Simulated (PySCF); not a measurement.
Isomers of C8H9 (doublet state), one GFN2-xTB conformer each. Single-point energies are computed at B3LYP/pcH-1 (PySCF, gas phase, no added dispersion term), electronic only. GFN2-xTB treats the open shell by occupation alone, and not every SCF solution was tested for stability.

Question: Rank them by B3LYP/pcH-1 energy, lowest first (kJ/mol).
A. `[CH2:1][CH2:2][CH2:3][C:4]#[C:5][C:6]#[C:7][CH3:8]` (doublet state) with H–C1–C2–C3 -85° and 83°, C1–C2–C3–C4 179°
B. `[H]/[C:1]=[CH:2]\[C@@H:3]1[CH:4]=[C:5]1[C:6](=[CH2:7])[CH3:8]` (doublet state) with C1–C2–C3–C4 -150°, C4–C5–C6–C7 -179°
C. `[H]/[C:1]=[C:2](/[CH3:3])[C:4]1=[CH:5][C@@H:6]1[CH:7]=[CH2:8]` (doublet state) with C1–C2–C4–C5 174°, C5–C6–C7–C8 150°
D. `[CH2:1]=[C:2][C@@:3]12[CH:4]=[CH:5][CH2:6][C@@H:7]1[CH2:8]2` (doublet state) with C1–C2–C3–C4 -111°
E. `[CH2:1]=[C:2][CH2:3]/[CH:4]=[CH:5]\[C:6]#[C:7][CH3:8]` (doublet state) with C1–C2–C3–C4 -1°, C2–C3–C4–C5 -102°
F. `[CH:1]1=[CH:2][C:3]([CH:4]2[CH2:5][CH2:6]2)[CH:7]=[CH:8]1` (doublet state) with C2–C3–C4–C5 146°

Answer: F (0.0), D (141.1), A (193.5), E (199.6), B (288.2), C (293.1).

Neighbours under 21 kJ/mol apart ([CH2]CCC#CC#CC and C=[C]C/C=C\C#CC; [H]/[C]=C\[C@@H]1C=C1C(=C)C and [H]/[C]=C(/C)C1=C[C@@H]1C=C) can change places with a better method, another conformer or zero-point energy. GFN2-xTB itself gives, in the same order: 0.0, 149.4, 277.5, 286.8, 370.6, 379.9. Both levels put the same isomer lowest; measured from each level's own lowest isomer, the values differ by up to 87.2 kJ/mol (C=[C]C/C=C\C#CC: 286.8 against 199.6).

Timing: 6 timed runs behind this (inputs of 17 atoms) took 69 s to 3.3 min of wall time each (median 85 s), on one thread of various Arm Neoverse and Intel Xeon processors. The hosts were shared with other jobs, which can slow a run.
